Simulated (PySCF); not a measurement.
`CN([SiH3])C[SiH2]OC=O`: 4 charge schemes on one density

Compound: C₃H₁₁NO₂Si₂.
Numbering: `[CH3:1][N:2]([SiH3:3])[CH2:4][SiH2:5][O:6][CH:7]=[O:8]` (hydrogens: H9, H10, H11 on C1; H12, H13, H14 on Si3; H15, H16 on C4; H17, H18 on Si5; H19 on C7)

Geometry (GFN2-xTB, Å), atoms numbered from 1 in this order:
```xyz
19
C3H11NO2Si2 angstrom
C     -0.887   -0.143    1.620
N     -1.133   -0.291    0.207
Si    -1.705    1.034   -0.725
C     -0.403   -1.386   -0.394
Si     1.510   -1.224   -0.421
O      1.879    0.296   -1.008
C      1.995    1.401   -0.319
O      1.936    1.494    0.871
H     -1.600    0.565    2.036
H      0.124    0.226    1.828
H     -1.016   -1.108    2.120
H     -2.158    0.433   -1.979
H     -2.793    1.607    0.067
H     -0.741    2.104   -1.039
H     -0.675   -2.313    0.128
H     -0.758   -1.493   -1.421
H      2.115   -2.021   -1.480
H      2.123   -1.434    0.885
H      2.176    2.263   -0.985
```

Density: PBE0/pcSseg-1 (PySCF); schemes: Mulliken, IAO, Hirshfeld and ESP-fitted. Isolated species at its GFN2-xTB geometry (one conformer only).

Question: Tabulate the Mulliken, IAO, Hirshfeld and ESP-fitted charges.

Answer: In e; atoms taken as equivalent share a row and are averaged (×n: the atom named and its like, n in all):

| atom | environment | Mulliken | IAO | Hirshfeld | ESP-fitted |
| --- | --- | --- | --- | --- | --- |
| C1 | N-methyl carbon | -0.085 | -0.306 | -0.074 | -0.501 |
| N2 | silicon-bound nitrogen | -0.776 | -0.498 | -0.172 | -0.162 |
| Si3 | SiH3 silicon | +0.637 | +0.743 | +0.336 | +0.452 |
| C4 | sp3 carbon bound to nitrogen | -0.285 | -0.427 | -0.110 | -0.528 |
| Si5 | oxygen-bound silicon | +0.788 | +0.940 | +0.406 | +0.733 |
| O6 | oxygen singly bound to a carbonyl carbon | -0.567 | -0.571 | -0.182 | -0.474 |
| C7 | carbonyl carbon | +0.455 | +0.415 | +0.184 | +0.621 |
| O8 | carbonyl oxygen | -0.407 | -0.448 | -0.238 | -0.514 |
| H9/H10/H11 | methyl hydrogen | +0.122 | +0.138 | +0.036 | +0.183 |
| H12/H13/H14 | Si–H hydrogen | -0.116 | -0.144 | -0.084 | -0.107 |
| H15/H16 | methylene hydrogen | +0.140 | +0.146 | +0.041 | +0.184 |
| H17/H18 | Si–H hydrogen | -0.083 | -0.125 | -0.074 | -0.123 |
| H19 | formyl hydrogen | +0.107 | +0.129 | +0.059 | +0.024 |

Mean size of the charges over all atoms: IAO 0.309 e, ESP-fitted 0.289 e, Mulliken 0.277 e, Hirshfeld 0.124 e. Each set sums to the total charge, 0, to within 0.001 e. The IAO scheme counts the electrons in orthogonalised intrinsic atomic orbitals, a minimal basis polarised so that it spans the occupied orbitals exactly.

Some averages cover members that differ in this geometry: H9/H10/H11, Mulliken +0.103 to +0.145; H12/H13/H14, IAO -0.168 to -0.131; H9/H10/H11, ESP-fitted +0.167 to +0.202; H17/H18, Mulliken -0.099 to -0.067 e.

Lowest charge. The schemes don't all agree: Mulliken N2 (-0.776); IAO O6 (-0.571); Hirshfeld O8 (-0.238); ESP-fitted C4 (-0.528).

Highest charge. All schemes agree: Mulliken Si5 (+0.788); IAO Si5 (+0.940); Hirshfeld Si5 (+0.406); ESP-fitted Si5 (+0.733).

Question: How many electrons does the IAO scheme count on Si5?

Answer: Z − q = 14 − (+0.940) = 13.060.

Question: Sum the charges by element, for elements with more than one atom.

Answer: 
| element | atoms | Mulliken | IAO | Hirshfeld | ESP-fitted |
| --- | --- | --- | --- | --- | --- |
| C | 3 | +0.085 | -0.318 | 0.000 | -0.409 |
| Si | 2 | +1.425 | +1.683 | +0.742 | +1.185 |
| O | 2 | -0.974 | -1.019 | -0.420 | -0.988 |
| H | 11 | +0.239 | +0.152 | -0.149 | +0.374 |

Question: How closely do the schemes follow one another over all atoms?

Answer: Correlation coefficient and root-mean-square difference: IAO with Hirshfeld 0.98, 0.233 e; Mulliken with IAO 0.97, 0.101 e; Mulliken with Hirshfeld 0.95, 0.221 e; IAO with ESP-fitted 0.93, 0.140 e; Hirshfeld with ESP-fitted 0.90, 0.223 e; Mulliken with ESP-fitted 0.86, 0.195 e.

Cost: the PBE0/pcSseg-1 NMR shielding run behind this (19 atoms in its input) took 1.8 min (wall time) on one thread of Intel Xeon at 2.5 GHz, with a peak memory of 0.85 GiB. The host was shared with other jobs.
